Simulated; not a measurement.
**Strength of the Te–C bond: C3H8Te → C2H5Te + CH3**

Species: C3H8Te `CC[Te]C`, singlet; C2H5Te `CC[Te]`, doublet; CH3 (methyl radical) `[CH3]`, doublet. 

Shapes, held fixed at every level: PBE0-D4/def2-TZVP. Flexible molecules stand in one conformer, not always the lowest. Programs: an electronic-structure code. The zero-point and thermal change to 298 K, harmonic and unscaled (PBE0-D4/def2-TZVP), is -16.3 kJ/mol.

Question: Estimate ΔH(298 K) of this reaction.

Answer: The highest level, CCSD(T)/def2-TZVPP, gives ΔH(298 K) = +238.0 kJ/mol; the levels span +110.9 to +239.2. The column of differences is taken from that level and isn't an error. Hartree–Fock misses the correlation of the pair that is broken and comes out low. No measured value is set beside it here. Open shells run unrestricted unless RO is named. For atoms past krypton def2 sets carry core potentials with scalar relativity. Correlated rows may include outer-core shells of Te, which these sets cover unevenly. Core time is wall time times threads, on shared x86 and Arm servers, and rough.

```tsv
level	kind	ΔH(298 K) (kJ/mol)	less CCSD(T)/def2-TZVPP	core time (sum over the molecules)
HF/def2-TZVPP	Hartree–Fock	+110.9	-127.1	–
r2SCAN-D4/def2-TZVPP	meta-GGA	+222.4	-15.6	2.4 min
PBE0-D4/def2-TZVPP	global hybrid	+239.2	+1.2	54 s
r2SCAN0-D4/def2-TZVPP	global hybrid	+215.7	-22.3	1.9 min
B2PLYP/def2-TZVPP	double hybrid	+229.0	-9.0	93 s
CCSD(T)/def2-SVP	coupled cluster or CI	+212.7	-25.3	77 s
CCSD/def2-TZVPP	coupled cluster or CI	+224.2	-13.8	–
CCSD(T)/def2-TZVPP	coupled cluster or CI	+238.0	0.0	29 min
```

Cost: 21 timed runs behind this (inputs of 4 to 12 atoms) took 0.35 s to 3.6 min of wall time each (median 4.4 s), on 2 to 4 threads of Arm Neoverse V2 (where recorded). Among them: PBE0-D4/def2-TZVPP single point (3 runs), 0.35 to 9.5 s each; CCSD(T)/def2-TZVPP single point (3 runs), 1.1 s to 3.6 min each. Each time covers all that its run computed. Some hosts were shared, and the program was a development build.
